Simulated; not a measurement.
Cost and result up the ladder for In(NCMe)H3 (C₂H₆InN) (10 atoms). The state is a singlet with charge 0. Geometry: PBE-D4/def2-SVP.

```xyz
10

In    0.5636    2.3426   -1.1989
N     0.0585    0.2170   -0.1196
C    -0.1886   -0.7961    0.4029
C    -0.4958   -2.0570    1.0540
H     0.0077   -2.8914    0.5266
H    -1.5894   -2.2355    1.0428
H    -0.1479   -2.0376    2.1059
H    -0.3410    3.3191   -0.0602
H    -0.1680    1.9268   -2.7351
H     2.3009    2.2121   -1.0184
```

The program on 4 threads of Arm Neoverse V1 on a shared host. Times are rough, and most runs start from the orbitals of an earlier one. ωB97M-V/def2-TZVP serves as the yardstick here, not as an exact answer. Differences are given only for rows in sets of like size (and for xTB, whose basis is part of the method), since another set adds its own error. Binding counts from free atoms at the same level (In doublet, N quartet, C triplet, H doublet; other spins of the atoms weren't run), without zero-point energy or a counterpoise term.

In the def2 sets In takes a core potential, while STO-3G treats all electrons; there is no spin–orbit coupling. Correlated methods freeze 7 core orbitals; core or outer-core shells of In are correlated, in sets that lack core-valence functions.

Correlated methods converge slowly with the basis.

```csv
level,functions,wall time,binding energy per atom (eV),difference from ωB97M-V/def2-TZVP (eV)
HF/STO-3G,48,0.3 s,3.23,–
PBE-D4/def2-SVP,98,0.8 s,3.56,–
LDA (SPW92)/def2-TZVP,179,0.95 s,3.97,0.48
PBE0-D4/def2-SVP,98,1 s,3.49,–
HF/def2-TZVP,179,1.1 s,2.47,-1.03
BLYP-D4/def2-TZVP,179,1.8 s,3.48,-0.01
MP2/def2-TZVP,179,1.8 s,3.37,-0.12
PBE0-D4/def2-TZVP,179,2 s,3.47,-0.02
BHLYP-D4/def2-TZVP,179,2.1 s,3.37,-0.12
r2SCAN-D4/def2-TZVP,179,3 s,3.47,-0.02
ωB97X-V/def2-TZVP,179,6 s,3.50,0.00
ωB97M-V/def2-TZVP,179,7 s,3.49,0.00
B97M-V/def2-TZVP (with forces),179,8.5 s,3.51,0.01
CCSD(T)/def2-TZVPP,227,5.9 min,3.41,-0.09
```
